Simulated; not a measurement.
Valence configurations of At I. All-electron calculation, scalar-relativistic Kohn-Sham, PBE, spin-polarised, spherical densities, point nucleus; open shells are filled with parallel spins first (spin-orbit coupling, left out, can overturn this in heavy ions). Program: a radial shooting solver on a logarithmic mesh with Libxc functionals. Order these by energy: [Xe] 4f13.5 5d10 6s1.5 6p6; [Hg] 6p5; [Xe] 4f14 5d10 6s1.5 6p5.5; [Xe] 4f14 5d9 6s2 6p6; [Xe] 4f14 5d10 6s1 6p6; [Xe] 4f14 5d9.5 6s1.5 6p6; [Xe] 4f13.5 5d10 6s2 6p5.5; [Xe] 4f13 5d10 6s2 6p6.

Answer. From the lowest, in eV above it: [Hg] 6p5 0.000; [Xe] 4f14 5d10 6s1.5 6p5.5 6.390; [Xe] 4f14 5d10 6s1 6p6 12.822; [Xe] 4f14 5d9.5 6s1.5 6p6 23.556; [Xe] 4f14 5d9 6s2 6p6 34.683; [Xe] 4f13.5 5d10 6s2 6p5.5 96.457; [Xe] 4f13.5 5d10 6s1.5 6p6 103.11; [Xe] 4f13 5d10 6s2 6p6 197.78. NIST lists [Hg] 6p5 as the ground configuration; this level of theory agrees among the configurations tried. The energies are those of spherical high-spin densities, not of single terms.

Run times: 8 timed runs behind this took 0.27 to 0.31 s of wall time each (median 0.28 s), on one thread (processor not recorded).
